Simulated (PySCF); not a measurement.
**C₆ coefficients of unlike pairs at UHF**

Calculated with PySCF 2.14 from the dipole response of each species, C₆(A,B) = (3/π) ∫ α_A(iu) α_B(iu) du, in atomic units, from isotropic polarisabilities. For ions this is the dispersion term alone; charge-induced terms of lower order in 1/R come first.

```csv
species,configuration,basis,relativity,α (bohr³),C₆ (like pair)
S⁺,[Ne] 3s2 3p3 (4S),aug-cc-pVDZ-DK (5s4p2d),spin-free X2C,10.98,55.26
At²⁺,[Xe] 4f14 5d10 6s2 6p3 (4S),"aug-cc-pVQZ-PP with one added diffuse shell each of s, p, d, f, g type with ECP60MDF (8s8p6d4f3g)",core potential,15.86,129.2
Ir⁻,[Xe] 4f14 5d8 6s2 (3F),"aug-cc-pVTZ-PP with one added diffuse shell each of s, p, d, f, g type with ECP60MDF (7s7p6d4f3g)",core potential,741.5,12130
Mg,[Ne] 3s2 (1S),"aug-cc-pVTZ with one added diffuse shell each of s, p, d, f type (7s6p4d3f)",none,81.31,761.6
```

Problem. Estimate C₆ for Mg with Ir⁻.

Solution. The integral gives 2566. The combination rule 2 C_A C_B / (C_A α_B/α_A + C_B α_A/α_B) gives 2233 and the geometric mean 3040.

No spin-orbit coupling is included, so At²⁺, close to jj coupling, stand for model states.

The other pairs:

```
     pair     C₆
  Ir⁻, S⁺  477.4
Ir⁻, At²⁺  701.4
   Mg, S⁺  165.2
 At²⁺, S⁺  83.94
 Mg, At²⁺  242.6
```
